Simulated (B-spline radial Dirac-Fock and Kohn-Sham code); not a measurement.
## Ra²⁸⁺: scattering cross sections and density moments

System: Ra²⁸⁺ in the configuration [Kr] 4d10 4f14.

Input file task.json (cfg lists n, l and occupation; rrms is the nuclear radius in fm):

```json
{"items": [{
  "Z": 88,
  "q": 28,
  "cfg": [[1, 0, 2], [2, 0, 2], [2, 1, 6], [3, 0, 2], [3, 1, 6], [3, 2, 10], [4, 0, 2], [4, 1, 6], [4, 2, 10], [4, 3, 14]],
  "A": 226,
  "rrms": 5.7211,
  "do": ["scatter"],
  "s": [0.0, 0.06, 0.08, 0.09, 0.11, 0.13, 0.16, 0.19, 0.23, 0.27, 0.33, 0.39, 0.47, 0.56, 0.67, 0.81, 0.97, 1.16, 1.39, 1.67, 2.0, 2.39, 2.87],
  "pz": [0, 0.1, 0.2, 0.3, 0.4, 0.5, 0.6, 0.8, 1.0, 1.2, 1.4, 1.6, 1.8, 2.0, 2.5, 3.0, 4.0, 5.0, 7.0, 10.0, 15.0, 20.0, 30.0, 40.0, 60.0, 100.0],
  "hv_scatter": [2000, 10000, 17479.3, 20000, 30000, 200000, 500000, 1000000]
}]}
```

Launch: `python xray_run.py task.json out`

Method: Dirac-Fock densities. Computed with a radial finite-basis atomic code.

| Item | Value |
| --- | --- |
| Sum of ⟨r⟩ | 14.98 bohr |
| Sum of ⟨r²⟩ | 5.495 bohr² |
| Sum of ⟨1/r⟩ | 697.50 per bohr |
| Langevin diamagnetic susceptibility | -4.35 × 10⁻⁶ cm³/mol |
| Lamb shielding (α²/3)Σ⟨1/r⟩ | 12380 ppm |

Coherent scattering is the Thomson cross section weighted by f₀², without anomalous dispersion; incoherent scattering is Klein-Nishina weighted by S. The Lamb formula is the non-relativistic shielding expression. Electron correlation is left out. A dash stands where the photon energy is too low for the impulse approximation behind that column.

| hν (keV) | coherent (b) | incoherent (b) | incoherent per electron (b) |
| --- | --- | --- | --- |
| 2 | 2353 | – | – |
| 10 | 1645 | 4.445 | 0.0741 |
| 17.4793 | 1002 | 8.999 | 0.150 |
| 20 | 857.5 | 10.32 | 0.172 |
| 30 | 517.8 | 14.58 | 0.243 |
| 200 | 25.13 | 21.61 | 0.360 |
| 500 | 4.660 | 16.67 | 0.278 |
| 1000 | 1.228 | 12.47 | 0.208 |

Incoherent scattering overtakes coherent scattering between 200 and 500 keV.
